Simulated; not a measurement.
C₅H₅Cl₂F₃O₃Ti (`CC1=CC(C(F)(F)F)=[O+][Ti-]([OH])([Cl])([Cl])[O]1`), 19 atoms. The species carries charge 0 and has multiplicity 1. Correlated methods include outer-core shells of Ti, which these sets cover unevenly. Scalar relativity is left out up to krypton. Hardware: A = 11 threads of an AMD EPYC 7R13 on a shared host and a whole NVIDIA H100 80 GB; B = 11 threads of an AMD EPYC 7R13 on a shared host. Correlated methods freeze the cores.

Question: How many basis functions does each run have, and how long does it take? RKS SPW92 (LDA)/def2-TZVPP energy [A]; RHF-CCSD(T)/def2-SVP energy [A]; RHF-MP2/def2-QZVPP energy [A]; RKS PBE0-D4/def2-TZVP relaxation (24 steps) [A]; RKS ωB97M-V/def2-QZVPP energy [A]; RKS B3LYP-D4/def2-TZVPP energy and forces [A]; RKS ωB97M-V/def2-SVP energy [B]; RKS PBE0-D4/def2-SVP energy [B]; direct RPA on PBE orbitals/def2-TZVPP energy [A]; RKS BHLYP-D4/def2-TZVPP energy [A]; RKS PBE0-D4/def2-QZVPP energy [A]; RKS ωB97X-V/def2-TZVPP energy [A]. (Estimate.)

Answer: The calculation gave: Other jobs shared the machine, so times are rough.

| level | job | functions | wall time | peak host memory (GiB) |
| --- | --- | --- | --- | --- |
| RKS SPW92 (LDA)/def2-TZVPP | energy [A] | 559 | 2.3 s | 1.1 |
| RKS BHLYP-D4/def2-TZVPP | energy [A] | 559 | 2.4 s | 1.2 |
| RKS B3LYP-D4/def2-TZVPP | energy and forces [A] | 559 | 3.2 s | 1.5 |
| RKS ωB97X-V/def2-TZVPP | energy [A] | 559 | 3.4 s | 1.3 |
| RKS PBE0-D4/def2-SVP | energy [B] | 246 | 3.7 s | 1.1 |
| RKS PBE0-D4/def2-QZVPP | energy [A] | 1010 | 4.1 s | 1.7 |
| direct RPA on PBE orbitals/def2-TZVPP | energy [A] | 559 | 4.2 s | 3.3 |
| RHF-CCSD(T)/def2-SVP | energy [A] | 246 | 6 s | 0.87 |
| RKS ωB97M-V/def2-QZVPP | energy [A] | 1010 | 6.5 s | 1.9 |
| RHF-MP2/def2-QZVPP | energy [A] | 1010 | 7 s | 1.8 |
| RKS ωB97M-V/def2-SVP | energy [B] | 246 | 10 s | 1.6 |
| RKS PBE0-D4/def2-TZVP | relaxation (24 steps) [A] | 490 | 40 s | 1.5 |

B3LYP here is the variant with VWN-RPA as its local correlation; programs differ in this.
